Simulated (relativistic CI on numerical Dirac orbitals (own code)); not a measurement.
Inner-shell lines of Ba⁴²⁺

Calculated at this level of theory: Dirac-Coulomb-Breit CI, separate exchange-only KLI orbitals for each configuration, model QED (radiative potential, 1s self-energy scaled to tabulated hydrogen-like ionisation energies), valence Slater integrals scaled by 0.9 (own radial code, finite nucleus).

Configurations in the expansion (outside the closed core 1s2 2p6): 2s²3s²3p², 2s3s²3p³, 2s3s²3p²4p, 2s3s3p³4p, 2s²3s3p³, 2s3s3p⁴. Levels of other configurations are missing.

The table holds the strongest lines. The upper levels have an inner-shell vacancy. Auger decay, open to those above the ionisation limit, is not computed, and radiative decays to configurations outside the model are missing too. Absolute energies can be off by a few tenths of a per cent, and at this charge the scaling can make term splittings too narrow, so close lines can change order. LS names give the leading component, which can be well under half, for lower levels too. Brackets number the levels in order of energy.

```csv
E (eV),Upper,Lower,A (s⁻¹),gA (s⁻¹)
5267.6,2s3s3p⁴ ³D3 [34],2s²3s3p³ ³P°2 [14],8.04e+13,5.63e+14
5271.6,2s3s3p⁴ ³P2 [27],2s²3s3p³ ³D°3 [9],1.00e+14,5.00e+14
5271.9,2s3s²3p³ ³D°3 [20],2s²3s²3p² ³P2 [4],8.96e+13,6.28e+14
5273.0,2s3s²3p³ ¹P°1 [17],2s²3s²3p² ¹D2 [3],1.25e+14,3.74e+14
5357.6,2s3s3p⁴ ⁵P3 [24],2s²3s3p³ ³P°2 [5],6.11e+13,4.28e+14
5366.5,2s3s3p⁴ ³D1 [29],2s²3s3p³ ³D°1 [7],2.36e+14,7.09e+14
5367.0,2s3s3p⁴ ¹P1 [37],2s²3s3p³ ¹D°2 [12],1.92e+14,5.77e+14
5368.7,2s3s²3p³ ¹P°1 [17],2s²3s²3p² ³P0 [1],1.59e+14,4.76e+14
5369.4,2s3s²3p³ ³S°1 [19],2s²3s²3p² ³P1 [2],1.94e+14,5.83e+14
5370.5,2s3s²3p³ ¹D°2 [21],2s²3s²3p² ¹D2 [3],2.05e+14,1.03e+15
5371.1,2s3s3p⁴ ³D3 [34],2s²3s3p³ ³D°3 [9],1.27e+14,8.86e+14
5371.2,2s3s3p⁴ ³P2 [27],2s²3s3p³ ³P°2 [5],1.89e+14,9.43e+14
5372.2,2s3s3p⁴ ⁵P2 [32],2s²3s3p³ ³D°2 [8],1.27e+14,6.36e+14
5373.9,2s3s²3p³ ³P°2 [25],2s²3s²3p² ³P2 [4],1.32e+14,6.59e+14
5377.5,2s3s²3p³ ¹P°1 [26],2s²3s²3p² ³P2 [4],1.95e+14,5.86e+14
5379.9,2s3s3p⁴ ³S1 [40],2s²3s3p³ ³P°2 [14],1.97e+14,5.90e+14
5382.1,2s3s3p⁴ ³D2 [35],2s²3s3p³ ³D°3 [9],1.47e+14,7.33e+14
5384.0,2s3s3p⁴ ³S1 [28],2s²3s3p³ ³P°2 [5],1.11e+14,3.34e+14
6844.7,2s3s²3p²4p ¹F°3 [62],2s²3s²3p² ¹D2 [3],6.61e+13,4.63e+14
6847.7,2s3s²3p²4p ³D°3 [91],2s²3s²3p² ³P2 [4],4.78e+13,3.34e+14
```

Cost: the calculation behind this took 0.49 s of wall time on one thread (processor not recorded).
